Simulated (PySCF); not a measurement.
**Ligand-field analysis of [Co(NCH)6]2+**

The complex [Co(NCH)6]2+ (charge +2) contains Co(II), shell d7. The structure is a PBE0-D3(BJ)/def2-SVP, IEF-PCM water geometry optimised for multiplicity 4; coordination octahedral, point group C1, metal–donor distances 2.10 Å.

```
19

Co    0.000    0.000    0.000
N     0.002    2.104    0.001
C     0.014    3.252    0.008
H     0.027    4.339    0.015
N     0.000   -2.105    0.003
C     0.000   -3.252    0.007
H     0.000   -4.340    0.013
N     0.002   -0.003    2.103
C     0.012   -0.021    3.251
H     0.022   -0.042    4.338
N     0.003   -0.002   -2.103
C     0.014   -0.001   -3.251
H     0.024    0.000   -4.337
N     2.105    0.001   -0.002
C     3.253    0.008   -0.009
H     4.340    0.016   -0.017
N    -2.105   -0.001   -0.001
C    -3.253   -0.005   -0.005
H    -4.340   -0.007   -0.010
```

Method (PySCF 2.14, density fitting): CASSCF(7,5) with orbitals averaged over all microstates of the shell, strongly contracted NEVPT2 on the averaged canonical orbitals; basis x2c-TZVPall on the metal, x2c-SVPall elsewhere; spin-free X2C; IEF-PCM water; spin-orbit coupling by state interaction with the mean-field operator over all roots.

Spin-free states:

```json
{"2S+1": "4", "deg.": "3", "cubic parent": "4T1g 1.00", "free-ion term": "4F 0.98", "CASSCF / cm⁻¹": "1", "NEVPT2 / cm⁻¹": "0", "f(ED)": "–", "occupations": "1.6 1.6 1.6 1.1 1.1"}
{"2S+1": "2", "deg.": "1", "cubic parent": "2Eg 1.00", "free-ion term": "2G 0.53", "CASSCF / cm⁻¹": "13266", "NEVPT2 / cm⁻¹": "9029", "f(ED)": "–", "occupations": "1.9 2.0 2.0 1.0 0.1"}
{"2S+1": "2", "deg.": "1", "cubic parent": "2Eg 1.00", "free-ion term": "2G 0.53", "CASSCF / cm⁻¹": "13296", "NEVPT2 / cm⁻¹": "9067", "f(ED)": "–", "occupations": "2.0 1.9 1.9 0.1 1.0"}
{"2S+1": "4", "deg.": "1", "cubic parent": "4T2g 1.00", "free-ion term": "4F 1.00", "CASSCF / cm⁻¹": "7760", "NEVPT2 / cm⁻¹": "9947", "f(ED)": "5.6e-10", "occupations": "1.0 1.6 1.3 1.8 1.2"}
{"2S+1": "4", "deg.": "1", "cubic parent": "4T2g 1.00", "free-ion term": "4F 1.00", "CASSCF / cm⁻¹": "7766", "NEVPT2 / cm⁻¹": "9955", "f(ED)": "8.8e-10", "occupations": "1.1 1.2 1.6 1.7 1.3"}
{"2S+1": "4", "deg.": "1", "cubic parent": "4T2g 1.00", "free-ion term": "4F 1.00", "CASSCF / cm⁻¹": "7787", "NEVPT2 / cm⁻¹": "9977", "f(ED)": "1.9e-09", "occupations": "1.8 1.1 1.1 1.0 2.0"}
{"2S+1": "2", "deg.": "2", "cubic parent": "2T1g 1.00", "free-ion term": "2G 0.64", "CASSCF / cm⁻¹": "19725", "NEVPT2 / cm⁻¹": "18221", "f(ED)": "–", "occupations": "1.9 1.5 1.5 1.1 1.0"}
{"2S+1": "2", "deg.": "1", "cubic parent": "2T1g 1.00", "free-ion term": "2G 0.64", "CASSCF / cm⁻¹": "19729", "NEVPT2 / cm⁻¹": "18222", "f(ED)": "–", "occupations": "1.1 1.9 1.9 1.0 1.1"}
{"2S+1": "2", "deg.": "1", "cubic parent": "2T2g 1.00", "free-ion term": "2G 0.79", "CASSCF / cm⁻¹": "20239", "NEVPT2 / cm⁻¹": "18747", "f(ED)": "–", "occupations": "1.2 1.8 1.8 1.6 0.5"}
{"2S+1": "2", "deg.": "1", "cubic parent": "2T2g 1.00", "free-ion term": "2G 0.79", "CASSCF / cm⁻¹": "20263", "NEVPT2 / cm⁻¹": "18783", "f(ED)": "–", "occupations": "1.8 1.6 1.5 0.9 1.3"}
{"2S+1": "2", "deg.": "1", "cubic parent": "2T2g 1.00", "free-ion term": "2G 0.79", "CASSCF / cm⁻¹": "20270", "NEVPT2 / cm⁻¹": "18792", "f(ED)": "–", "occupations": "1.8 1.4 1.6 0.7 1.4"}
{"2S+1": "4", "deg.": "1", "cubic parent": "4A2g 1.00", "free-ion term": "4F 1.00", "CASSCF / cm⁻¹": "16843", "NEVPT2 / cm⁻¹": "21210", "f(ED)": "1.9e-10", "occupations": "1.0 1.0 1.0 2.0 2.0"}
{"2S+1": "2", "deg.": "3", "cubic parent": "2T1g 1.00", "free-ion term": "2P 0.67", "CASSCF / cm⁻¹": "25868", "NEVPT2 / cm⁻¹": "22622", "f(ED)": "–", "occupations": "1.6 1.6 1.6 1.1 1.1"}
{"2S+1": "4", "deg.": "1", "cubic parent": "4T1g 1.00", "free-ion term": "4P 0.98", "CASSCF / cm⁻¹": "24475", "NEVPT2 / cm⁻¹": "23429", "f(ED)": "8.9e-10", "occupations": "1.8 1.2 1.1 1.9 1.0"}
{"2S+1": "4", "deg.": "1", "cubic parent": "4T1g 1.00", "free-ion term": "4P 0.98", "CASSCF / cm⁻¹": "24495", "NEVPT2 / cm⁻¹": "23463", "f(ED)": "3.1e-09", "occupations": "1.2 1.5 1.4 1.3 1.6"}
```

Only the lowest 15 spin-free levels are listed. Energies are counted from the ground state at NEVPT2 level. Weights follow the labels. f(ED) is the electric-dipole oscillator strength from the ground state at the fixed geometry, without vibronic coupling; occupations, where given, run over the ligand-field orbitals from the lowest.

## Ligand-field fit

| cm⁻¹ | CASSCF |
| --- | --- |
| 10Dq | 8710 |
| B | 1197 |
| B, free ion | 1251 |
| C | 4436 |
| C, free ion | 4616 |
| rms of the fit | 147 |

```json
{"orbital": "1", "CASSCF / cm⁻¹": "0", "metal share": "0.99", "main function": "degenerate set"}
{"orbital": "2", "CASSCF / cm⁻¹": "2", "metal share": "0.99", "main function": "degenerate set"}
{"orbital": "3", "CASSCF / cm⁻¹": "6", "metal share": "0.99", "main function": "yz 0.47"}
{"orbital": "4", "CASSCF / cm⁻¹": "8695", "metal share": "0.95", "main function": "x2-y2 0.99"}
{"orbital": "5", "CASSCF / cm⁻¹": "8730", "metal share": "0.95", "main function": "z2 0.99"}
```

ζ = 516 cm⁻¹, against 526 for the free ion.

## Spin-orbit levels

| E / cm⁻¹ | deg. | make-up | g (S′ = 1/2) |
| --- | --- | --- | --- |
| 0.0 | 2 | 1.00 4T1g | 4.37 4.38 4.39 |
| 347.6 | 2 | 1.00 4T1g | 0.80 0.90 3.44 |
| 348.4 | 2 | 1.00 4T1g | 0.68 1.17 3.38 |
| 908.5 | 2 | 0.99 4T1g | 0.15 1.70 2.13 |
| 909.8 | 2 | 0.99 4T1g | 0.54 0.97 2.48 |
| 993.1 | 2 | 1.00 4T1g | 0.92 0.96 0.98 |
| 9660.2 | 2 | 0.97 2Eg | 2.06 2.12 2.33 |
| 9697.8 | 2 | 0.97 2Eg | 2.01 2.22 2.28 |
| 10462.3 | 2 | 0.42 4T2g + 0.36 4T2g + 0.23 4T2g | 1.19 2.71 3.26 |
| 10502.4 | 2 | 0.48 4T2g + 0.33 4T2g + 0.18 4T2g | 1.74 3.04 3.32 |
| 10509.5 | 2 | 0.42 4T2g + 0.35 4T2g + 0.21 4T2g | – |
| 10604.9 | 2 | 0.40 4T2g + 0.39 4T2g + 0.18 4T2g | – |
| 10615.8 | 2 | 0.59 4T2g + 0.23 4T2g + 0.17 4T2g | – |
| 10794.7 | 2 | 0.38 4T2g + 0.32 4T2g + 0.30 4T2g | – |
| 18610.9 | 2 | 0.70 2T1g + 0.15 2T1g + 0.07 2T2g | – |
| 18611.9 | 2 | 0.44 2T1g + 0.42 2T1g + 0.07 2T2g | – |
| 19116.4 | 2 | 0.66 2T1g + 0.34 2T1g | – |
| 19389.8 | 2 | 0.60 2T2g + 0.16 2T2g + 0.14 2T1g | – |
| 19416.9 | 2 | 0.45 2T2g + 0.39 2T2g + 0.09 2T1g | – |
| 19715.5 | 2 | 0.36 2T2g + 0.34 2T2g + 0.29 2T2g | – |
| 21864.8 | 2 | 0.98 4A2g | – |
| 21864.8 | 2 | 0.98 4A2g | – |
| 22672.4 | 2 | 0.77 2T1g + 0.13 4T1g + 0.05 4T1g | – |
| 22675.0 | 2 | 0.77 2T1g + 0.11 4T1g + 0.09 4T1g | – |

Only the lowest levels are listed: 48 of 120 states.

## Magnetism

Degenerate or low-lying orbital states mix with the ground state, so no spin-only Hamiltonian applies. The lowest spin-orbit level is 2-fold, effective g = 4.37, 4.38, 4.39; the next lies at 347.6 cm⁻¹. μeff is 5.25 μB at 300 K and 3.90 μB at 10 K; the spin-only value is 3.88 μB.

| T / K | χT / cm³ K mol⁻¹ | μeff / μB |
| --- | --- | --- |
| 2 | 1.819 | 3.81 |
| 5 | 1.849 | 3.85 |
| 10 | 1.899 | 3.90 |
| 20 | 1.999 | 4.00 |
| 30 | 2.099 | 4.10 |
| 50 | 2.299 | 4.29 |
| 75 | 2.545 | 4.51 |
| 100 | 2.769 | 4.71 |
| 150 | 3.108 | 4.99 |
| 200 | 3.303 | 5.14 |
| 250 | 3.404 | 5.22 |
| 300 | 3.448 | 5.25 |

Powder magnetisation at 2 K: 0.78 μB at 0.5 T, 1.39 μB at 1 T, 2.01 μB at 2 T, 2.19 μB at 3 T, 2.27 μB at 5 T, 2.31 μB at 7 T.

The ground state is orbitally degenerate in this regular structure, which would distort (Jahn–Teller), so its moment is that of the undistorted model. NEVPT2 lifts 4T2g-like from 7765 to 9955 cm⁻¹; on the d shell alone it tends to overshoot states that fill the eg-type orbitals. Gaps between spin states lean to high spin in this active space.

The job took 53 s on one thread of Arm Neoverse V1 (shared host), with 246 basis functions and a peak of 1.2 GiB, launched as `OMP_NUM_THREADS=1 python lf_run.py task.json out`.
